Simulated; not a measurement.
A set of 12 reactions (ligand exchange), with CCSD(T)/CBS values in kJ/mol:

| reaction | ΔE |
| --- | --- |
| `C[SiH](O)BO` + `N[SiH](O)F` → `C[Si@H](O)N[Si@@H](O)F` + `BO` | -117.2 |
| `C=N[SiH](N)[SiH3]` + `[NH2][SnH]([OH])[F]` → `[NH2][SnH]([F])[O][SiH3]` + `C=N[SiH2]N` | -108.0 |
| `O[SiH2]S[SiH2]F` + PH₃ → `F[SiH2]P` + `O[SiH2]S` | 52.7 |
| `NC(F)([SiH3])[SiH3]` + `CC#CS` → `CC#CS[SiH3]` + `NC(F)[SiH3]` | -78.9 |
| `C[N](C)[Cd][OH]` + NH₃ → `[NH2][Cd][OH]` + `CNC` | -12.8 |
| `[CH3][Al]([Cl])[O][SiH3]` + CH₃NH₂ → `C[NH][Al]([CH3])[Cl]` + `O[SiH3]` | 69.5 |
| `C[O][W]([F])(=[S])=[S]` + `CNC` → `C[O][W](=[S])(=[S])[N](C)C` + H–F | 11.3 |
| `[SiH3]N[SiH](Cl)Cl` + `C[O][Ga]([OH])[SH]` → `C[O][Ga]([SH])[O][SiH3]` + `N[SiH](Cl)Cl` | -44.7 |
| `[SiH3]OC([SiH3])S` + `OC(S)S` → `OC(S)S[SiH3]` + `[SiH3]OCS` | -63.9 |
| `[SiH3][SiH2][O][SnH3]` + CH₃OH → `C[O][SnH3]` + `O[SiH2][SiH3]` | 25.0 |
| `CS[S][GeH3]` + `O[SiH](F)F` → `F[SiH](F)[O][GeH3]` + `CSS` | 8.7 |
| `C[SiH](O)BO` + PH₃ → `C[SiH](O)P` + `BO` | -54.9 |

Calculated with an electronic-structure code (gas phase, PBE0-D4/def2-TZVP geometries, no zero-point term in ΔE). CCSD(T)/CBS adds triple-zeta CCSD(T) − MP2 to the extrapolated MP2 energy (def2 sets, frozen cores). This one scheme is used for every species. DFT in def2-TZVPP. B3LYP here is the variant with VWN-RPA as its local correlation; programs differ in this. def2 core potentials past Kr. For Cd, Ga, Ge, Sn, W outer-core shells are correlated without core-valence functions, which leaves a few kJ/mol of doubt a bond. Scalar relativity is left out up to krypton. One conformer a species, not always the lowest.

(1) Give the mean, mean absolute and largest difference (level minus CCSD(T)/CBS, kJ/mol) for: PBE-D4, r2SCAN-D4, PBE0-D4, B3LYP-D4, PBE, r2SCAN, B3LYP, CCSD/def2-TZVPP, CCSD(T)/def2-TZVPP, HF/def2-QZVPP, MP2/def2-QZVPP, SCS-MP2/def2-QZVPP, HF/CBS(def2), MP2/CBS(def2). (Best estimate.)

The largest T1 diagnostic in the set is 0.022, for `C[O][W]([F])(=[S])=[S]` (customary mark 0.02).

CCSD(T)/CBS is a level of theory with its own doubt, and the functionals carry their triple-zeta basis error, so these figures describe this set and don't rank the functionals.

Answers

(1) The calculation gave: 
```
             level  mean  mean absolute  largest
            PBE-D4   6.1            9.4     31.6
         r2SCAN-D4   2.6            4.2     25.1
           PBE0-D4   3.6            5.4     21.2
          B3LYP-D4   2.2            3.4     18.5
               PBE   6.4           10.9     32.2
            r2SCAN   2.8            4.7     29.7
             B3LYP   2.7            7.6     41.1
   CCSD/def2-TZVPP  -0.2            2.7     -8.1
CCSD(T)/def2-TZVPP   0.1            1.3     -4.5
     HF/def2-QZVPP  -3.2           15.9     49.3
    MP2/def2-QZVPP  -3.2            5.0    -17.9
SCS-MP2/def2-QZVPP  -2.7            3.8    -12.3
      HF/CBS(def2)  -3.3           16.1     49.4
     MP2/CBS(def2)  -3.1            5.3    -18.1
```

Wall times of runs on species here (2 to 17 atoms): PBE-D4/def2-TZVPP single point (44 runs), 0.2 to 8 s each on 2 to 8 threads, plus one NVIDIA H100 GPU for 3 of the runs; B3LYP-D4/def2-TZVPP single point (44 runs), 0.25 to 8.5 s each on 2 to 8 threads, plus one NVIDIA H100 GPU for 3 of the runs; r2SCAN-D4/def2-TZVPP single point (44 runs), 0.5 to 8.5 s each on 2 to 8 threads, plus one NVIDIA H100 GPU for 3 of the runs; MP2/def2-QZVPP single point (37 runs), 3.8 to 34 s each on 2 to 8 threads, plus one NVIDIA H100 GPU for 5 of the runs; PBE0-D4/def2-TZVP relaxation (44 runs), 0.76 s to 2.9 min each on 2 to 8 threads, plus one NVIDIA H100 GPU for 5 of the runs; PBE0-D4/def2-TZVP vibrational analysis (32 runs), 1.2 s to 3.7 min each on 2 to 8 threads. They ran on various AMD EPYC, Arm Neoverse and Intel Xeon processors (where recorded). Some hosts and some GPUs were shared with other jobs. The program was a development build.
